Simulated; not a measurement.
Start from `[F][GeH]1[CH2][O]1` and change one atom or group to get `[OH][GeH]1[CH2][O]1`.

PBE0-D4/def2-TZVP geometries, multiplicity 1. Each molecule was computed in one conformer, which needn't be the lowest.

Scalar relativity is left out up to krypton.

| property | `[F][GeH]1[CH2][O]1` |
| --- | --- |
| LUMO energy (B3LYP/def2-TZVPP) / eV | -1.27 |
| size of the dipole moment (PBE/def2-TZVPP) / D | 2.48 |
| HOMO–LUMO gap (PBE/def2-TZVPP) / eV | 4.54 |
| HOMO energy (PBE0/def2-TZVPP) / eV | -7.63 |
| size of the dipole moment (B3LYP/def2-TZVPP) / D | 2.72 |
| HOMO energy (ωB97M-V/def2-TZVPP) / eV | -9.83 |

Task: Give the same properties after the change, and the shifts. (An estimate is asked.)

Result: Computed: 
```tsv
property	`[OH][GeH]1[CH2][O]1`	shift
LUMO energy (B3LYP/def2-TZVPP) / eV	-0.76	0.51
size of the dipole moment (PBE/def2-TZVPP) / D	2.09	-0.39
HOMO–LUMO gap (PBE/def2-TZVPP) / eV	4.65	0.11
HOMO energy (PBE0/def2-TZVPP) / eV	-7.22	0.41
size of the dipole moment (B3LYP/def2-TZVPP) / D	2.30	-0.42
HOMO energy (ωB97M-V/def2-TZVPP) / eV	-9.43	0.40
```

With PBE0 the HOMO rises by 0.41 eV and the LUMO rises by 0.51 eV, so the gap widens by about 0.10 eV. PBE moves the HOMO by 0.39 eV and ωB97M-V by 0.40 eV. The zero-point energy changes by 29.6 kJ/mol with +3 modes. Dipoles are sizes alone; their direction can turn.

B3LYP here is the variant with VWN-RPA as its local correlation; programs differ in this.

Positive LUMOs are unbound, so they and the gaps depend on the basis.

Wall times of runs on species here (7 to 8 atoms): PBE0-D4/def2-TZVPP single point (2 runs), 3.1 to 3.9 s each; B97M-V/def2-TZVPP single point (2 runs), 9.5 to 14 s each; wB97M-V/def2-TZVPP single point (2 runs), 11 to 13 s each; PBE0-D4/def2-TZVP relaxation (2 runs), 32 to 68 s each; PBE0-D4/def2-TZVP vibrational analysis (2 runs), 1.8 to 2.4 min each. They ran on 2 threads of Arm Neoverse V1 or Arm Neoverse V2. The hosts were shared, so the times are rough. The program was a development build.
